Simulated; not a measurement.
A set of 12 reactions (ligand exchange), with CCSD(T)/CBS values in kJ/mol:

| reaction | ΔE |
| --- | --- |
| `OBOCF` + `O[SiH3]` → `FCOBO[SiH3]` + H₂O | -4.8 |
| `[CH3][Al]([Cl])[Br]` + HCl → `[CH3][Al]([Cl])[Cl]` + HBr | 1.1 |
| `[AlH2][BH][GeH3]` + CH₃SH → `CS[BH][GeH3]` + `[AlH3]` | -133.1 |
| `[F][InH][Cl]` + `CC(C)N` → `CC(C)[NH][InH][F]` + HCl | 91.4 |
| `N[SiH2][InH2]` + H₂Se → `[SeH][InH2]` + `N[SiH3]` | -105.1 |
| `[SH][Hf]([SH])([Cl])[Cl]` + HCl → `[SH][Hf]([Cl])([Cl])[Cl]` + H₂S | -65.3 |
| `[OH][Cd][OH]` + H₂S → `[OH][Cd][SH]` + H₂O | -91.9 |
| `[SiH3][O][Al]([Cl])[Cl]` + HCl → `[Cl][Al]([Cl])[Cl]` + `O[SiH3]` | 3.0 |
| `[F][Ge]([Cl])([Cl])[Cl]` + NH₃ → `[NH2][Ge]([Cl])([Cl])[Cl]` + H–F | 29.6 |
| `CS[Si](F)(F)Cl` + NH₃ → `N[Si](F)(F)Cl` + CH₃SH | -10.9 |
| `[CH3][Zn][NH2]` + CH₃OH → `C[O][Zn][NH2]` + CH₄ | -47.9 |
| `[F][Ge]([Cl])([Cl])[Cl]` + HI → `[Cl][Ge]([Cl])([Cl])[I]` + H–F | -27.2 |

Computed with an electronic-structure code on PBE0-D4/def2-TZVP structures; ΔE is electronic, products minus reactants. CCSD(T)/CBS is the MP2 limit (def2-TZVPP, def2-QZVPP) plus CCSD(T) − MP2 in def2-TZVPP, frozen cores. This one scheme is used for every species. Functionals use def2-TZVPP. B3LYP here is the variant with VWN-RPA as its local correlation; programs differ in this. def2 core potentials past Kr. For Br, Cd, Ge, Hf, I, In, Se outer-core shells are correlated without core-valence functions, which leaves a few kJ/mol of doubt a bond. Scalar relativity is left out up to krypton. One conformer a species, not always the lowest.

Q: Give the mean, mean absolute and largest difference (level minus CCSD(T)/CBS, kJ/mol) for: PBE-D4, B3LYP-D4, ωB97M-V, PBE, r2SCAN, B3LYP, HF/def2-TZVPP, MP2/def2-TZVPP, SCS-MP2/def2-TZVPP, CCSD/def2-TZVPP, MP2/def2-QZVPP, HF/CBS(def2), MP2/CBS(def2), CCSD/CBS(def2). (An estimate is asked.)

A: the program gave:
```
             level  mean  mean absolute  largest
            PBE-D4   3.8            5.7     12.5
          B3LYP-D4   2.5            4.1      8.8
           ωB97M-V   2.9            4.9     12.6
               PBE   5.2            7.2     11.2
            r2SCAN   3.5            5.9     14.9
             B3LYP   4.7            7.8     18.5
     HF/def2-TZVPP   3.6           15.0     41.5
    MP2/def2-TZVPP  -0.9            2.5    -12.6
SCS-MP2/def2-TZVPP   1.2            4.1     10.0
   CCSD/def2-TZVPP   3.0            4.9     16.4
    MP2/def2-QZVPP  -2.2            3.2    -12.3
      HF/CBS(def2)   3.9           15.7     41.4
     MP2/CBS(def2)  -3.4            4.6    -14.2
    CCSD/CBS(def2)   0.6            2.1      5.6
```

The largest T1 diagnostic in the set is 0.017, for `[OH][Cd][OH]` (customary mark 0.02).

CCSD(T)/CBS is a level of theory with its own doubt, and the functionals carry their triple-zeta basis error, so these figures describe this set and don't rank the functionals.

Wall times of runs on species here (2 to 15 atoms): PBE0-D4/def2-TZVPP single point (38 runs), 0.15 to 8.5 s each on 2 to 4 threads, plus one NVIDIA H100 GPU for one of the runs; B97M-V/def2-TZVPP single point (36 runs), 0.45 to 17 s each on 2 to 4 threads; CCSD(T)/def2-TZVPP single point (36 runs), 0.25 s to 5.8 min each on 2 to 4 threads, plus one NVIDIA H100 GPU for 3 of the runs; PBE0-D4/def2-TZVP vibrational analysis (35 runs), 0.8 s to 3.4 min each on 2 to 4 threads, plus one NVIDIA H100 GPU for one of the runs. They ran on various AMD EPYC, Arm Neoverse and Intel Xeon processors (where recorded). Some hosts and some GPUs were shared, and the program was a development build.
